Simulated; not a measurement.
Species: Lr IV. Configuration: [Rn] 5f14.

All-electron calculation, scalar-relativistic Kohn-Sham, SCAN, spin-polarised, spherical densities, finite nucleus; meta-GGA in the generalised Kohn-Sham scheme; Fermi nuclear charge, rms radius 5.95 fm (estimated from 0.836 A^(1/3) + 0.57 fm). Program: a radial shooting solver on a logarithmic mesh with Libxc functionals.

Energy parts (eV):
total: -1020318.86
kinetic: 1268440.71
electron-nucleus: -2643591.45
Hartree: 370687.90
exchange-correlation: -15856.02

Orbitals (lengths in bohr, moments of r in powers of bohr; r(max) is where P^2 peaks):
| orbital | occ. | eigenvalue (eV) | r(max) |
|---|---|---|---|
| 1s | 2 | -153927.8 | 0.006490 |
| 2s | 2 | -30181.11 | 0.04012 |
| 2p | 6 | -23905.16 | 0.03565 |
| 3s | 2 | -7921.650 | 0.1146 |
| 3p | 6 | -6217.785 | 0.1204 |
| 3d | 10 | -4989.229 | 0.09927 |
| 4s | 2 | -2173.509 | 0.2543 |
| 4p | 6 | -1618.583 | 0.2774 |
| 4d | 10 | -1148.078 | 0.2799 |
| 4f | 14 | -682.9230 | 0.2387 |
| 5s | 2 | -528.9177 | 0.5145 |
| 5p | 6 | -350.1484 | 0.5795 |
| 5d | 10 | -186.2851 | 0.6423 |
| 6s | 2 | -96.0248 | 1.076 |
| 6p | 6 | -55.6559 | 1.317 |
| 5f | 14 | -37.7655 | 0.7615 |

The highest occupied level is 5f at -37.766 eV. The electron density at the nucleus is 1.781e+07 e/bohr^3 (large components only). The density falls to 0.001 e/bohr^3 at r = 3.21 bohr. Summed over all electrons, <r^2> = 46.56 bohr^2, which gives a Langevin (diamagnetic) susceptibility term of -36.9 x 10^-6 cm^3/mol.

Empty levels of this run are not shown, since the potential may be unsettled where no density lies.

The calculation behind this needed 0.44 s of wall time on one thread of Arm Neoverse N1. The host was shared with other jobs.
